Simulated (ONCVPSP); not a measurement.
Cutoff test, Th (Z = 90), ONCV

ONCVPSP 4.0.1 input, shortened (lines: element, Z, core and valence counts, functional; n l f; lmax; l rc ep ncon nbas qcut; lloc lpopt rc5 dvloc0; l nproj debl; icmod fcfact rcfact), PBE, scalar-relativistic:

```
  Th 90.00   13    3        4      upf
    1    0    2.00
    2    0    2.00
    2    1    6.00
    3    0    2.00
    3    1    6.00
    3    2   10.00
    4    0    2.00
    4    1    6.00
    4    2   10.00
    4    3   14.00
    5    0    2.00
    5    1    6.00
    5    2   10.00
    6    0    2.00
    6    1    6.00
    6    2    1.00
    3
    0    1.50    0.00    3    6    3.60
    1    2.45    0.00    3    7    5.90
    2    3.95    0.00    4    9    4.50
    3    4.30    0.27    4    8    2.50
    4    5    1.35    3.00
    0    2    1.70
    1    2    0.30
    2    3    0.50
    3    2    3.80
    3    4.00    1.40
```

In the s channel the program set the typed energies aside and used -2.506, 0.250 Ha. In the p channel the program set the typed energies aside and used -1.662, 0.250 Ha. In the d channel the program set the typed energies aside and used -0.841, 0.050, 0.550 Ha. In the f channel the program set the typed energies aside and used -0.951, 0.050 Ha.

For each optimised wave give the share of its norm inside rc, the residual kinetic energy above qcut (Ha) and the cutoffs (Ha) for errors of 10, 1, 0.1 and 0.01 mHa per electron.

| wave | norm inside rc | residual KE | 10 mHa | 1 mHa | 0.1 mHa | 0.01 mHa |
| --- | --- | --- | --- | --- | --- | --- |
| 6s | 0.498 | 5.4e-02 | 19.1 | 39.6 | 78.5 | not reached |
| s projector 2 | 0.035 | 2.6e-02 | 8.0 | 23.3 | 58.7 | not reached |
| 6p | 0.855 | 2.7e-07 | 7.5 | 10.7 | 13.0 | 14.9 |
| p projector 2 | 0.080 | 4.8e-07 | 6.7 | 10.9 | 13.4 | 15.5 |
| 6d | 0.926 | 1.2e-09 | 3.7 | 5.0 | 6.2 | 7.2 |
| d projector 2 | 0.214 | 1.6e-09 | 3.6 | 5.0 | 6.2 | 7.1 |
| d projector 3 | 0.184 | 1.1e-08 | 4.0 | 5.2 | 6.3 | 7.2 |
| f projector 1 | 0.998 | 8.7e-02 | 11.6 | 14.8 | 19.7 | 30.4 |
| f projector 2 | 0.339 | 4.5e-01 | 16.0 | 19.4 | 23.6 | 34.1 |

The occupied waves need 40 Ha and 78 Ha for 1 and 0.1 mHa. Note: ghosts flagged at negative energy: s at -37.8 eV, f at -10.6 eV, f at -3.5 eV (the flag in f, f may be a real empty level of the ion); GHOST(+) flagged for p at 42.8 eV. A true bound ghost makes a file unfit for plane-wave use.

Time and hardware: the ONCVPSP run behind this took 11 s of wall time on one thread (processor not recorded).
